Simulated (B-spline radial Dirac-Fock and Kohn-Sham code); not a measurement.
**Compton profile of Ds⁸⁵⁺**

System: darmstadtium as Ds⁸⁵⁺ in the configuration [Ar] 3d7 (predicted ground configuration).

The run's input, task.json:

```json
{"items": [{
  "Z": 110,
  "q": 85,
  "cfg": [[1, 0, 2], [2, 0, 2], [2, 1, 6], [3, 0, 2], [3, 1, 6], [3, 2, 7]],
  "A": 282,
  "rrms": 6.0522,
  "do": ["scatter"],
  "s": [0.0, 0.05, 0.1, 0.15, 0.2, 0.25, 0.3, 0.35, 0.4, 0.45, 0.5, 0.6, 0.7, 0.8, 0.9, 1.0, 1.1, 1.2, 1.4, 1.6, 1.8, 2.0, 2.5, 3.0, 3.5, 4.0, 5.0, 6.0],
  "pz": [0, 0.1, 0.2, 0.3, 0.4, 0.5, 0.6, 0.8, 1.0, 1.2, 1.4, 1.6, 1.8, 2.0, 2.5, 3.0, 4.0, 5.0, 7.0, 10.0, 15.0, 20.0, 30.0, 40.0, 60.0, 100.0],
  "hv_scatter": [1000, 2000, 5000, 8047.8, 10000, 20000, 200000, 500000]
}]}
```

Command: `python xray_run.py task.json out`

These are calculated numbers from a radial atomic solver; the model is the impulse approximation on configuration-average Dirac-Fock orbitals. pz is in atomic units of momentum; subshell profiles are per electron, for a selection of subshells; open shells are spread over both j values by their weights.

```
 pz   J total   J 2p1/2   J 3p3/2   J 3d5/2
  0    0.4965   0.00918    0.0285    0.0191
1.2    0.4953   0.00918    0.0285    0.0191
1.4    0.4949   0.00918    0.0285    0.0191
1.6    0.4944   0.00918    0.0285    0.0191
1.8    0.4939   0.00918    0.0285    0.0191
  2    0.4933   0.00918    0.0285    0.0191
2.5    0.4914   0.00918    0.0285    0.0191
  3    0.4891   0.00918    0.0285    0.0191
  4    0.4833   0.00918    0.0283    0.0191
  5    0.4757   0.00918    0.0280    0.0191
  7    0.4552   0.00917    0.0269    0.0191
 10    0.4124   0.00914    0.0233    0.0187
 15    0.3223   0.00899    0.0143    0.0169
 20    0.2359   0.00866   0.00649    0.0132
 30    0.1245   0.00744   0.00158   0.00565
 40   0.07077   0.00579   0.00143   0.00191
 60   0.02723   0.00293  0.000720  0.000208
100  0.007496  0.000680  8.39e-05  5.50e-06
```

J(0) = 0.4965. The 3p3/2 subshell gives the largest part, 23 %.

Mean momentum ⟨p⟩ by subshell (a.u.): 1s1/2 167, 2s1/2 59.2, 2p1/2 75.4, 2p3/2 51.5, 3s1/2 28.8, 3p1/2 34.0, 3p3/2 27.2, 3d3/2 32.3, 3d5/2 30.7.
